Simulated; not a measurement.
All-electron atom: the lead ion Pb+ in [Hg] 7p1 (not the ground configuration). Method: Dirac Kohn-Sham, PBE, spin-unpolarised, spherical densities, finite nucleus; open shells fill j = l - 1/2 first; Fermi nuclear charge, rms radius 5.5012 fm; computed with a radial shooting solver on a logarithmic mesh with Libxc functionals.

Unscreened Slater integrals over Kohn-Sham orbitals (eV). Large and small components are both included. Empty in this configuration: 6p1/2.

integral           value
F0(7p1/2,7p1/2)   3.6746
F0(7p1/2,6s1/2)   4.6722
G1(7p1/2,6s1/2)  0.44457
F0(7p1/2,5d5/2)   4.8449
G3(7p1/2,5d5/2)  0.18774
F0(7p1/2,5d3/2)   4.8532
G1(7p1/2,5d3/2)  0.19804
F0(7p1/2,6p1/2)   4.5801
G0(7p1/2,6p1/2)  0.25791
F0(6s1/2,6s1/2)   11.199
F0(6s1/2,5d5/2)   13.198
G2(6s1/2,5d5/2)   2.9674
F0(6s1/2,5d3/2)   13.289
G2(6s1/2,5d3/2)   2.7087
F0(6s1/2,6p1/2)   10.118
G1(6s1/2,6p1/2)   6.7054
F0(5d5/2,5d5/2)   18.722
F2(5d5/2,5d5/2)   9.7536
F4(5d5/2,5d5/2)   6.4960
F0(5d5/2,5d3/2)   19.046
F2(5d5/2,5d3/2)   9.9185
G2(5d5/2,5d3/2)   9.9017
G4(5d5/2,5d3/2)   6.6000
F0(5d5/2,6p1/2)   11.390
G3(5d5/2,6p1/2)   1.5545
F0(5d3/2,5d3/2)   19.390
F2(5d3/2,5d3/2)   10.113
F0(5d3/2,6p1/2)   11.447
G1(5d3/2,6p1/2)   1.7580
F0(6p1/2,6p1/2)   9.3345

Timing: the run behind this took 0.19 s of wall time on one thread (processor not recorded).
